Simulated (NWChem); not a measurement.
Molecule: BNH4OF2; SMILES of its parts N.OB(F)F

```xyz
9

B     -0.0280     0.1784     0.0521
F      1.2016     0.3034    -0.5728
F      0.0578     0.4225     1.4127
O     -1.1479     0.7221    -0.6254
H     -1.0893     1.6867    -0.6440
N     -0.3630    -1.4734    -0.0422
H     -1.2536    -1.6728     0.4135
H      0.3707    -2.0174     0.4117
H     -0.4299    -1.7578    -1.0196
```
Atoms are numbered in this order, from 1.

Level: B3LYP/6-31G* (spherical d) (NWChem), optimised geometry, unscaled harmonic frequencies. 

| frequency (cm⁻¹) | IR intensity (km/mol) |
|---|---|
| 68 | 77.3 |
| 126 | 14.8 |
| 275 | 50.4 |
| 281 | 23.5 |
| 438 | 6.7 |
| 458 | 1.4 |
| 459 | 9.4 |
| 630 | 126.1 |
| 806 | 0.4 |
| 817 | 5.7 |
| 853 | 121.2 |
| 1098 | 163.3 |
| 1241 | 327.4 |
| 1270 | 405.1 |
| 1352 | 234.9 |
| 1687 | 32.0 |
| 1696 | 27.8 |
| 3457 | 15.6 |
| 3580 | 40.4 |
| 3583 | 38.4 |
| 3803 | 28.2 |

```json
{
 "zero_point_energy": "40.0 kcal/mol",
 "thermal correction to the enthalpy at 298.15 K (with zero-point energy)": "44.6 kcal/mol",
 "heat capacity Cv": "21.0 cal/(mol K)",
 "entropy at 298.15 K and 1 atm (symmetry number 1)": "78.5 cal/(mol K)",
 "dipole_moment": "4.39 D"
}
```

Rigid rotor and harmonic oscillator; modes under 100 cm⁻¹ make the entropy uncertain.
